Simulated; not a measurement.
Someone proposes this structure and relaxes it. CH6Cl2Si2 (intended: SMILES [SiH3]C([SiH3])(Cl)Cl), positions of C2 and Cl4 exchanged.

```xyz
11

Si     1.3817     0.7244     0.0349
C      0.7135    -2.1414    -0.4126
Si    -1.4604    -0.3041     0.4578
Cl     0.0906    -0.4834    -0.5667
Cl    -0.2844    -0.1483    -2.2721
H      0.8694     2.0969    -0.0933
H      2.6013     0.5806    -0.7737
H      1.6950     0.4480     1.4449
H     -2.4746    -1.2562    -0.0185
H     -1.9788     1.0662     0.3305
H     -1.1532    -0.5827     1.8687
```
Charge 0, spin multiplicity 1.

Level of theory: PBE0/def2-TZVP, restricted as run.

The run did not converge; its last values are not results. Cause: geometry relaxation did not converge after 150 steps: max|allowed force component| = 1.50e-2 eV/Å (threshold 4.0e-3). Raise `relax.max_steps` over both its present limit and 150, loosen `relax.f_tol`, or start from a geometry closer to equilibrium. Where ….

It made 150 energy evaluations.

Keys are those of the program.
